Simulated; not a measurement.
One change: `CN(C)[SiH]` becomes `BN(C)C`.

PBE0-D4/def2-TZVP geometries, multiplicity 1.

| property | `CN(C)[SiH]` |
| --- | --- |
| LUMO energy (PBE0/def2-TZVPP) / eV | -1.45 |
| LUMO energy (PBE/def2-TZVPP) / eV | -2.25 |
| HOMO–LUMO gap (PBE/def2-TZVPP) / eV | 2.87 |
| LUMO energy (ωB97M-V/def2-TZVPP) / eV | 0.46 |
| HOMO energy (ωB97M-V/def2-TZVPP) / eV | -8.32 |
| zero-point energy (PBE0-D4/def2-TZVP) / kJ/mol | 237.5 |

Problem. Give the same properties after the change, and the shifts. (An estimate is asked.)

Solution. The program gave:
```json
{"property": "LUMO energy (PBE0/def2-TZVPP) / eV", "`BN(C)C`": "0.17", "shift": "1.62"}
{"property": "LUMO energy (PBE/def2-TZVPP) / eV", "`BN(C)C`": "-0.76", "shift": "1.49"}
{"property": "HOMO–LUMO gap (PBE/def2-TZVPP) / eV", "`BN(C)C`": "5.46", "shift": "2.59"}
{"property": "LUMO energy (ωB97M-V/def2-TZVPP) / eV", "`BN(C)C`": "1.90", "shift": "1.44"}
{"property": "HOMO energy (ωB97M-V/def2-TZVPP) / eV", "`BN(C)C`": "-9.75", "shift": "-1.43"}
{"property": "zero-point energy (PBE0-D4/def2-TZVP) / kJ/mol", "`BN(C)C`": "275.3", "shift": "37.8"}
```

With PBE0 the HOMO falls by 1.24 eV and the LUMO rises by 1.62 eV, so the gap widens by about 2.86 eV. PBE moves the HOMO by -1.10 eV and ωB97M-V by -1.43 eV. The zero-point energy changes by 37.8 kJ/mol with +3 modes.

Positive LUMOs are unbound, so they and the gaps depend on the basis.

Wall-clock times of runs on species here (11 to 12 atoms): PBE0-D4/def2-TZVPP single point (2 runs), 1.7 to 6 s each; B97M-V/def2-TZVPP single point (2 runs), 6.5 to 20 s each; PBE0-D4/def2-TZVP relaxation (2 runs), 11 to 36 s each; PBE0-D4/def2-TZVP vibrational analysis (2 runs), 84 s to 5 min each. They ran on 2 to 4 threads of Arm Neoverse V2 (where recorded). Some hosts were shared with other jobs. The program was a development build.
